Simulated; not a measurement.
Coupled-cluster diagnostics for the cluster WS₄.

Geometry of the singlet (PBE-D4/def2-SVP):

```xyz
5

W     0.029   -0.236    0.437
S    -1.366    1.381   -0.457
S    -1.759    0.754    1.535
S     1.232   -0.304   -1.540
S     1.864   -1.595    0.025
```

In the def2 sets W takes a core potential; there is no spin–orbit coupling. Correlated methods freeze 20 core orbitals; core or outer-core shells of W are correlated, in sets that lack core-valence functions. Another isomer (singlet) lies 1.92 eV lower at PBE0-D4/def2-TZVP; other spin states weren't run for this one.

**Question.** Estimate the CCSD(T) correlation energy, the shares of MP2 and (T), T1 and the reference's ⟨S²⟩ for: charge 0, singlet, own geometry in def2-TZVPP; and the rough time on 4 threads of AMD EPYC 7R43 on a shared host.

**Answer.** 
```
                          state       basis  correlation (eV)  MP2 share (%)  (T) share (%)     T1  ⟨S²⟩ (pure)  wall time                            remarks
charge 0, singlet, own geometry  def2-TZVPP           -33.705           92.9            6.7  0.058  0.00 (0.00)    3.3 min  large T1, restricted SCF unstable
```
Customary marks for T1 are 0.02 (closed shells), 0.045 (open shells) and about 0.05 (3d metals). T1 exceeds 0.02 in 1 of 1 rows and 0.045 in 1; the higher it lies, the less the single-reference result can be trusted.
